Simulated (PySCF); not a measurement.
Someone meant to run MP2/6-31G* (PySCF) on H₃Si₂, charge +1, singlet, at a GFN2-xTB geometry (a state made from the parent by changing its charge).

Input for PySCF:
```python
from pyscf import gto, scf, mp

mol = gto.Mole()
mol.atom = '''
Si
Si 1 2.308447
H  1 1.497107 2 100.567422
H  2 1.482650 1 151.427867 3 -1.892103
H  2 1.471462 4 99.910394 1 -179.884424
'''
mol.basis = '6-31g*'
mol.charge = 1
mol.verbose = 3
mol.build()

mf = scf.RHF(mol)
mf.kernel()

pt = mp.MP2(mf, frozen=16)
pt.kernel()
print('E(MP2) = %.10f' % pt.e_tot)
```

Output, abridged:

```
converged SCF energy = -579.189114368483
Traceback (most recent call last):
  File "input.py", line 20, in <module>
    pt.kernel()
  File "site-packages/pyscf/mp/mp2.py", line 627, in kernel
  File "site-packages/pyscf/mp/mp2.py", line 589, in dump_flags
  File "site-packages/pyscf/mp/mp2.py", line 556, in nocc
  File "site-packages/pyscf/mp/mp2.py", line 360, in get_nocc
AssertionError
```

Task: Find the mistake and give the fix.

Result: frozen counts orbitals, not electrons, and frozen=16 is more than the 15 occupied orbitals of this cation. The run stops with an error: `AssertionError`. Mend: give the number of core orbitals, or none as in the mended run.
```diff
-pt = mp.MP2(mf, frozen=16)
+pt = mp.MP2(mf)
 pt.kernel()
```
The mended run converges to -579.32783 Eh.
